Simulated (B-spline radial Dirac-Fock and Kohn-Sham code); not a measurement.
# Compton profile of Am⁴³⁺

System: the Am⁴³⁺ ion, [Kr] 4d10 4f6.

Input file task.json (cfg lists n, l and occupation; rrms is the nuclear radius in fm):

```json
{"items": [{
  "Z": 95,
  "q": 43,
  "cfg": [[1, 0, 2], [2, 0, 2], [2, 1, 6], [3, 0, 2], [3, 1, 6], [3, 2, 10], [4, 0, 2], [4, 1, 6], [4, 2, 10], [4, 3, 6]],
  "A": 243,
  "rrms": 5.9048,
  "do": ["scatter"],
  "s": [0.0, 0.05, 0.1, 0.15, 0.2, 0.25, 0.3, 0.35, 0.4, 0.45, 0.5, 0.6, 0.7, 0.8, 0.9, 1.0, 1.1, 1.2, 1.4, 1.6, 1.8, 2.0, 2.5, 3.0, 3.5, 4.0, 5.0, 6.0],
  "pz": [0, 0.1, 0.2, 0.3, 0.4, 0.5, 0.6, 0.8, 1.0, 1.2, 1.4, 1.6, 1.8, 2.0, 2.5, 3.0, 4.0, 5.0, 7.0, 10.0, 15.0, 20.0, 30.0, 40.0, 60.0, 100.0],
  "hv_scatter": [1000, 5000, 10000, 17479.3, 30000, 50000, 500000, 1000000]
}]}
```

Launch: `python xray_run.py task.json out`

These are calculated numbers from a radial B-spline solver; the model is the impulse approximation on configuration-average Dirac-Fock orbitals. pz is in atomic units of momentum; subshell profiles are per electron, for a selection of subshells; open shells are spread over both j values by their weights.

```
 pz   J total   J 3p3/2   J 4p1/2   J 4d3/2   J 4f7/2
  0     2.072    0.0361    0.0644    0.0512    0.0394
0.6     2.067    0.0361    0.0644    0.0512    0.0394
0.8     2.063    0.0361    0.0644    0.0512    0.0394
  1     2.058    0.0361    0.0644    0.0512    0.0394
1.2     2.051    0.0361    0.0643    0.0512    0.0394
1.4     2.044    0.0360    0.0642    0.0512    0.0394
1.6     2.036    0.0360    0.0641    0.0512    0.0394
1.8     2.026    0.0360    0.0639    0.0512    0.0394
  2     2.015    0.0360    0.0636    0.0511    0.0394
2.5     1.982    0.0359    0.0626    0.0511    0.0394
  3     1.941    0.0358    0.0609    0.0509    0.0394
  4     1.834    0.0354    0.0552    0.0498    0.0393
  5     1.697    0.0346    0.0468    0.0472    0.0390
  7     1.370    0.0315    0.0269    0.0368    0.0363
 10    0.9191    0.0238   0.00853    0.0167    0.0268
 15    0.5059    0.0102   0.00517   0.00317    0.0102
 20    0.3090   0.00337   0.00329   0.00252   0.00305
 30    0.1308   0.00160  0.000454   0.00130  0.000265
 40   0.06372   0.00131  0.000302  0.000397  2.94e-05
 60   0.02110  0.000402  0.000174  3.71e-05    < 1e-6
100  0.005100  3.18e-05  2.65e-05    < 1e-6    < 1e-6
```

J(0) = 2.072. The 4d5/2 subshell gives the largest part, 15 %.

Mean momentum ⟨p⟩ by subshell (a.u.): 1s1/2 119, 2s1/2 42.1, 2p1/2 54.5, 2p3/2 42.9, 3s1/2 20.9, 3p1/2 24.8, 3p3/2 21.4, 3d3/2 25.7, 3d5/2 24.7, 4s1/2 11.8, 4p1/2 13.3, 4p3/2 12.0, 4d3/2 13.6, 4d5/2 13.2, 4f5/2 14.8, 4f7/2 14.6.
